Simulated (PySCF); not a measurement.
## Orbital picture of AtF

r²SCAN at R = 2.050 Å; basis At def2-SVPD with ECP60, F def2-SVPD; scalar-relativistic core potentials; PySCF 2.14. State: ¹Σ⁺ (singlet), closed shell. Only the outer orbitals are listed, counted within each symmetry, core potentials removing the inner ones.

```json
{"orbital": "5σ", "occ.": "2", "ε (eV)": "-29.78", "on At (%)": "2", "main shells (%)": "96 F s"}
{"orbital": "6σ", "occ.": "2", "ε (eV)": "-20.47", "on At (%)": "94", "main shells (%)": "94 At s"}
{"orbital": "7σ", "occ.": "2", "ε (eV)": "-11.72", "on At (%)": "25", "main shells (%)": "73 F p, 22 At p"}
{"orbital": "3π", "occ.": "2", "ε (eV)": "-10.28", "on At (%)": "10", "main shells (%)": "90 F p, 10 At p"}
{"orbital": "3π", "occ.": "2", "ε (eV)": "-10.28", "on At (%)": "10", "main shells (%)": "90 F p, 10 At p"}
{"orbital": "4π", "occ.": "2", "ε (eV)": "-6.96", "on At (%)": "91", "main shells (%)": "90 At p, 9 F p"}
{"orbital": "4π", "occ.": "2", "ε (eV)": "-6.96", "on At (%)": "91", "main shells (%)": "90 At p, 9 F p"}
{"orbital": "8σ", "occ.": "0", "ε (eV)": "-4.76", "on At (%)": "85", "main shells (%)": "80 At p, 20 F p"}
```

Question: Which are the highest filled and the lowest empty level, where do they sit, and how wide is the gap?

Answer: Highest filled 4π at -6.96 eV (in %: 90 At p, 9 F p); lowest empty 8σ at -4.76 eV (in %: 80 At p, 20 F p); the gap at r²SCAN is 2.20 eV.

The bond order (Mayer) is 0.60, the ⟨S²⟩ is 0.000 and the charge on At (Mulliken, basis-dependent) is 0.56. The charge on At (Löwdin, basis-dependent) is 0.79 and the dipole moment (positive dipole means At(−)F(+)) is -2.59 D.

These are scalar-relativistic numbers at best; spin–orbit coupling would shift them, the dissociation energy most.
